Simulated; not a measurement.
Kinetic energies: the exact non-interacting value of the Kohn-Sham orbitals and orbital-free approximations, as 100 (|E| - |E exact|)/|E exact|, negative where the magnitude is too small. Species: Zn+ [Ar] 3d10 4s1; La3+ [Xe]; H 1s1. Calculated with a radial shooting solver on a logarithmic mesh with Libxc functionals: non-relativistic Kohn-Sham, PBE, spin-polarised, spherical densities, point nucleus. Every spin shell is full or empty, so the densities are truly spherical. Functionals are evaluated on that one density, not self-consistently.

| functional | Zn+ | La3+ | H |
|---|---|---|---|
| exact (hartree) | 1777.61 | 8219.31 | 0.494812 |
| Thomas-Fermi | -6.35 | -5.14 | -8.99 |
| von Weizsacker | -50.63 | -60.16 | 0.00 |
| TF + vW | +43.01 | +34.70 | +91.01 |
| TF + vW/9 | -0.87 | -0.71 | +2.12 |
| TF + vW/5 | +3.52 | +2.83 | +11.01 |
| LC94 | -0.11 | +0.03 | +1.69 |
| APBEK | -0.02 | +0.07 | +1.56 |
| revAPBEK | +0.22 | +0.24 | +2.46 |
| Perdew 92 | -0.86 | -0.70 | +2.14 |
| Thakkar | -0.55 | -0.66 | +1.92 |
| LKT | +23.36 | +18.22 | +61.68 |
| PG1 | +18.50 | +14.27 | +54.24 |
| DePristo-Kress | -0.19 | -0.15 | +1.98 |
| Ernzerhof | -0.48 | -0.45 | +5.74 |

Run times: 3 timed runs behind this took 0.05 to 0.2 s of wall time each, on one thread (processor not recorded).
